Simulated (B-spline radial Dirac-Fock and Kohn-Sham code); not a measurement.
**Form factor and incoherent scattering function of Fm⁹⁴⁺**

System: fermium as Fm⁹⁴⁺, 1s2 2s2 2p2.

Method: Dirac-Fock densities. Computed with a radial finite-basis atomic code. f₀ is the Fourier transform of the spherical electron density, S the Waller-Hartree incoherent function, and s = sin θ/λ. The electron scattering factor follows from the Mott-Bethe formula f_e = 0.023934 Å⁻¹·(Z − f₀)/s².

```
s (Å⁻¹)     f₀      S  f_e (Å)
      0  6.000  0.000        –
   0.05  6.000  0.000  899.920
    0.1  5.999  0.001  224.982
   0.15  5.998  0.003   99.993
    0.2  5.997  0.005   56.247
   0.25  5.995  0.008   35.999
    0.3  5.993  0.011   25.000
   0.35  5.990  0.015   18.368
    0.4  5.987  0.020   14.063
   0.45  5.983  0.025   11.112
    0.5  5.980  0.030    9.001
    0.6  5.971  0.044    6.251
    0.7  5.960  0.059    4.593
    0.8  5.948  0.077    3.517
    0.9  5.934  0.098    2.779
      1  5.919  0.120    2.252
    1.1  5.902  0.145    1.861
    1.2  5.884  0.172    1.564
    1.4  5.842  0.232    1.150
    1.6  5.796  0.300    0.881
    1.8  5.743  0.376    0.696
      2  5.685  0.458    0.564
    2.5  5.520  0.691    0.362
      3  5.328  0.954    0.252
    3.5  5.116  1.237    0.185
      4  4.888  1.530    0.142
      5  4.407  2.112    0.092
      6  3.925  2.647    0.064
```

f₀ starts at the number of electrons, 6. The sum of ⟨r²⟩ over the electrons is 0.01114 bohr². For an ion f_e diverges as s goes to zero, because of the net charge.
